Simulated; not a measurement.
A set of 12 reactions (group exchange), with CCSD(T)/CBS values in kJ/mol:

```
                                                                    reaction      ΔE
                           `C#CCC[SiH3]` + `O=CO` → `C#CC(=O)O` + `CC[SiH3]`     7.1
                 `[F][AlH][SiH2]Cl` + `FCS` → `S[SiH2]Cl` + `F[CH2][AlH][F]`   -78.3
                             `C#CBO` + `N=C[SiH3]` → `N=C([SiH3])BO` + `C#C`    38.7
                                 `N[SiH2][SiH3]` + `CC` → `CC[SiH2]N` + SiH₄     1.2
                       `B[SiH2]N[SiH2]F` + `CCC` → `B[SiH2]N[SiH3]` + `CCCF`   230.9
             `N[SiH2][SiH3]` + `[Cl][GeH3]` → `[SiH3][GeH2][Cl]` + `N[SiH3]`   -22.1
     `F[Si@@H](Cl)[Si@@H](F)Cl` + `CSC#N` → `CS[SiH](F)Cl` + `N#C[SiH](F)Cl`  -142.3
                 `[SiH3][SiH2][TeH]` + `FCS` → `FC(S)[TeH]` + `[SiH3][SiH3]`   109.9
  `C[SiH](N)[SiH2]N` + `BN(C)[SiH2]Cl` → `BN(CC)[SiH2]Cl` + `N[SiH2][SiH2]N`    37.3
`F[SiH]([SeH])O[SiH3]` + `C[SiH2]CF` → `C[SiH]([SiH3])CF` + `O[SiH](F)[SeH]`   101.1
  `O[SiH]([GeH3])[CH2][GaH2]` + `FCI` → `O[SiH2][GeH3]` + `FC(I)[CH2][GaH2]`    55.6
           `C=C[CH2][GeH2][F]` + `BO[SiH2]C` → `BO[SiH2][GeH2][F]` + `C=CCC`    44.1
```

Program: an electronic-structure code. Geometries: PBE0-D4/def2-TZVP. ΔE: electronic, gas phase. CBS: MP2 limit from def2 TZ/QZ plus the TZ coupled-cluster correction, frozen cores. This one scheme is used for every species. Functionals use def2-TZVPP. B3LYP here is the variant with VWN-RPA as its local correlation; programs differ in this. def2 core potentials past Kr. For Ga, Ge, I, Se, Te outer-core shells are correlated without core-valence functions, which leaves a few kJ/mol of doubt a bond. Scalar relativity is left out up to krypton. One conformer a species, not always the lowest. Close contacts that the SMILES don't draw, and that count in the energies: Ga···O 2.24 Å in `O[SiH]([GeH3])[CH2][GaH2]`; Ga···I 3.02 Å in `FC(I)[CH2][GaH2]`.

Q: Give the mean, mean absolute and largest difference (level minus CCSD(T)/CBS, kJ/mol) for: r2SCAN-D4, PBE0-D4, B3LYP-D4, ωB97X-V, ωB97M-V, B2PLYP, PBE, PBE0, B3LYP, HF/def2-TZVPP, MP2/def2-TZVPP, CCSD(T)/def2-TZVPP, HF/def2-QZVPP, HF/CBS(def2). (An estimate is asked.)

A: the program gave:
| level | mean | mean absolute | largest |
| --- | --- | --- | --- |
| r2SCAN-D4 | 1.0 | 4.6 | 13.2 |
| PBE0-D4 | 1.4 | 8.1 | 20.0 |
| B3LYP-D4 | 0.2 | 4.3 | 15.5 |
| ωB97X-V | 0.3 | 3.7 | -10.1 |
| ωB97M-V | -0.4 | 1.8 | -5.3 |
| B2PLYP | 0.4 | 2.9 | 7.1 |
| PBE | 0.2 | 12.2 | 31.4 |
| PBE0 | 1.4 | 8.8 | 20.7 |
| B3LYP | 0.4 | 6.0 | 17.2 |
| HF/def2-TZVPP | 1.6 | 8.8 | 27.8 |
| MP2/def2-TZVPP | 0.3 | 4.2 | 8.2 |
| CCSD(T)/def2-TZVPP | -0.2 | 1.7 | -4.1 |
| HF/def2-QZVPP | 1.9 | 9.0 | 31.0 |
| HF/CBS(def2) | 2.0 | 9.0 | 31.4 |

The largest T1 diagnostic in the set is 0.016, for `C#CC(=O)O` (customary mark 0.02).

CCSD(T)/CBS is a level of theory with its own doubt, and the functionals carry their triple-zeta basis error, so these figures describe this set and don't rank the functionals.

Wall times of runs on species here (4 to 15 atoms): PBE0-D4/def2-TZVPP single point (46 runs), 0.4 to 7.5 s each on 2 to 4 threads, plus one NVIDIA H100 GPU for 3 of the runs; r2SCAN-D4/def2-TZVPP single point (46 runs), 0.65 to 12 s each on 2 to 4 threads, plus one NVIDIA H100 GPU for 3 of the runs; wB97X-V/def2-TZVPP single point (46 runs), 0.85 to 19 s each on 2 to 4 threads, plus one NVIDIA H100 GPU for 3 of the runs; MP2/def2-QZVPP single point (40 runs), 3.4 to 39 s each on 2 to 4 threads, plus one NVIDIA H100 GPU for 4 of the runs; CCSD(T)/def2-QZVPP single point (6 runs), 10 s to 8 min each on 2 to 4 threads, plus one NVIDIA H100 GPU for one of the runs; PBE0-D4/def2-TZVP vibrational analysis (40 runs), 6 s to 3.7 min each on 2 to 4 threads, plus one NVIDIA H100 GPU for 2 of the runs. They ran on various AMD EPYC, Arm Neoverse and Intel Xeon processors (where recorded). Some hosts and some GPUs were shared with other jobs. The program was a development build.
